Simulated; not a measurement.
Vertical ionisation energy (eV) of eight silicon and germanium compounds: PBE beside PBE0, computed with an electronic-structure code for isolated molecules in the bases named; differences from unrounded values. The eight are the first of their class met in an unordered collection, after screening for sound electronic states; none was chosen by its value. Functionals give these values as differences of separate SCF runs (ΔSCF), EOM-CCSD as a root; each molecule has one DFT geometry for both levels.

```json
[
 {"molecule": "C4H11NSi, SMILES C[SiH2]N=C(C)C", "basis": "def2-SVPD", "PBE0": "8.45", "PBE": "8.31", "difference": "-0.14"},
 {"molecule": "CH₆F₂OSi₂, SMILES OC([SiH2]F)[SiH2]F", "basis": "def2-SVPD", "PBE0": "9.96", "PBE": "9.60", "difference": "-0.37"},
 {"molecule": "Se(Cl)(GeH3) (ClGeH3Se), SMILES Cl[Se][GeH3]", "basis": "def2-SVPD", "PBE0": "9.08", "PBE": "8.87", "difference": "-0.21"},
 {"molecule": "CH3Cl2NSi2, SMILES Cl[Si]1(Cl)C=N[SiH2]1", "basis": "def2-TZVPD", "PBE0": "9.12", "PBE": "8.97", "difference": "-0.15"},
 {"molecule": "C2H12OSi3, SMILES C[C@@H]([SiH3])O[SiH2][SiH3]", "basis": "def2-SVPD", "PBE0": "9.46", "PBE": "9.07", "difference": "-0.40"},
 {"molecule": "C₂H₃Cl₂FSi, SMILES C(/Cl)=C(\\F)[SiH2]Cl", "basis": "def2-SVPD", "PBE0": "9.82", "PBE": "9.54", "difference": "-0.28"},
 {"molecule": "FH5SSi2, SMILES F[SiH2]S[SiH3]", "basis": "def2-SVPD", "PBE0": "9.89", "PBE": "9.67", "difference": "-0.22"},
 {"molecule": "C2H9NSi, SMILES CC[SiH2]N", "basis": "def2-SVPD", "PBE0": "9.37", "PBE": "9.05", "difference": "-0.32"}
]
```

PBE lies below PBE0 in 8 and above it in 0 of the eight; the mean signed difference is -0.26 and the largest -0.40 eV.
